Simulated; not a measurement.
The same group exchange along the group Mg, Zn, Cd.

Computed with an electronic-structure code on PBE0-D4/def2-TZVP structures; ΔE is electronic, products minus reactants. CCSD(T)/CBS adds triple-zeta CCSD(T) − MP2 to the extrapolated MP2 energy (def2 sets, frozen cores). Elements past krypton have def2 core potentials. For Cd, Mg outer-core shells are correlated without core-valence functions, which leaves a few kJ/mol of doubt a bond. Scalar relativity is left out up to krypton. Each species was taken in one conformer, which may not be the lowest.

```json
{"reaction": "`C[O][Mg][Cl]` + `N=C1CC1F` → `C[O][Mg][F]` + `N=C1CC1Cl`", "HF/CBS(def2) (kJ/mol)": "20"}
{"reaction": "`C[O][Zn][Cl]` + `N=C1CC1F` → `C[O][Zn][F]` + `N=C1CC1Cl`", "HF/CBS(def2) (kJ/mol)": "58"}
{"reaction": "`C[O][Cd][Cl]` + `N=C1CC1F` → `C[O][Cd][F]` + `N=C1CC1Cl`", "HF/CBS(def2) (kJ/mol)": "83"}
```

Q: Give the CCSD(T)/CBS values in the same order. (An estimate is asked.)

A: the program gave: -9, 33, 56 kJ/mol.

Largest T1 diagnostic: 0.018, for `C[O][Cd][F]`.

Wall times of runs on species here: PBE0-D4/def2-TZVP vibrational analysis (7 runs), 26 s to 2.4 min each. They ran on 2 to 4 threads of various AMD EPYC, Arm Neoverse and Intel Xeon processors (where recorded). Some shared hosts; development build.
